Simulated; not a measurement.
Reaction (formal exchange of groups at a Mo–N bond): `[NH2][Mo](=[O])(=[O])[Cl]` + CH₄ → `[CH3][Mo](=[O])(=[O])[Cl]` + NH₃

Calculated with an electronic-structure code (gas phase, PBE0-D4/def2-TZVP geometries, no zero-point term in ΔE). CBS: MP2 limit from def2 TZ/QZ plus the TZ coupled-cluster correction, frozen cores. This one scheme is used for every species. Functionals use def2-TZVPP. B3LYP here is the variant with VWN-RPA as its local correlation; programs differ in this. Elements past krypton have def2 core potentials. For Mo outer-core shells are correlated without core-valence functions, which leaves a few kJ/mol of doubt a bond. One conformer a species, not always the lowest.

| level | ΔE (kcal/mol) |
| --- | --- |
| ωB97M-V | 20.6 |
| PBE-QIDH | 20.7 |
| revPBE | 21.4 |
| r2SCAN | 22.2 |
| B3LYP | 22.2 |
| BHLYP | 21.5 |
| MP2/def2-QZVPP | 20.8 |
| SCS-MP2/def2-QZVPP | 20.7 |

What does CCSD(T)/CBS give? (Best estimate.)

Computed: +19.7 kcal/mol. The listed levels differ from it by 0.9, 1.0, 1.7, 2.5, 2.5, 1.8, 1.1, 1.0 kcal/mol.

Largest T1 diagnostic among the species: 0.025, so the coupled-cluster value is less sure than usual.

From PBE to PBE0 (25 % exact exchange), in def2-TZVPP and without D4, ΔE moves by −0.7 kcal/mol. At CCSD(T), def2-SVP lies +4.0 kcal/mol from the extrapolated value and def2-TZVPP +0.4 kcal/mol.

CCSD(T)/CBS has its own doubt, a few kJ/mol and more with outer-core shells, so smaller differences from it don't rank the levels.

Wall-clock times of runs on species here (4 to 8 atoms): PBE0-D4/def2-TZVPP single point (4 runs), 0.25 to 11 s each on 2 to 4 threads; MP2/def2-QZVPP single point (2 runs), 15 s each on 2 to 4 threads, plus one NVIDIA H100 GPU for one of the runs. They ran on AMD EPYC 7R13 or Arm Neoverse V1 (where recorded). Some hosts and some GPUs were shared with other jobs. The program was a development build.
